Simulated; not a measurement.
Values are calculated unless marked as measured or tabulated.
Cs IV, 52 electrons, occupied as [Kr] 4d10 5s2 5p4. Level of theory: Dirac Kohn-Sham, PBE, spin-unpolarised, spherical densities, finite nucleus; open shells fill j = l - 1/2 first; Fermi nuclear charge, rms radius 4.8041 fm (a radial shooting solver on a logarithmic mesh with Libxc functionals).

Unscreened Slater integrals over Kohn-Sham orbitals (cm^-1). Large and small components are both included.

F0(5p3/2,5p3/2): 101750
F2(5p3/2,5p3/2): 55360
F0(5p3/2,5p1/2): 103560
G2(5p3/2,5p1/2): 56052
F0(5p3/2,5s1/2): 108700
G1(5p3/2,5s1/2): 72427
F0(5p3/2,4d5/2): 126450
F2(5p3/2,4d5/2): 36527
G1(5p3/2,4d5/2): 10854
G3(5p3/2,4d5/2): 10421
F0(5p1/2,5p1/2): 105510
F0(5p1/2,5s1/2): 111070
G1(5p1/2,5s1/2): 76034
F0(5p1/2,4d5/2): 130570
G3(5p1/2,4d5/2): 11656
F0(5s1/2,5s1/2): 117900
F0(5s1/2,4d5/2): 143390
G2(5s1/2,4d5/2): 17250
F0(4d5/2,4d5/2): 236050
F2(4d5/2,4d5/2): 119980
F4(4d5/2,4d5/2): 79966

Run time: the run behind this took 0.12 s on one thread of Arm Neoverse V2. The host was shared with other jobs, which can slow a run.
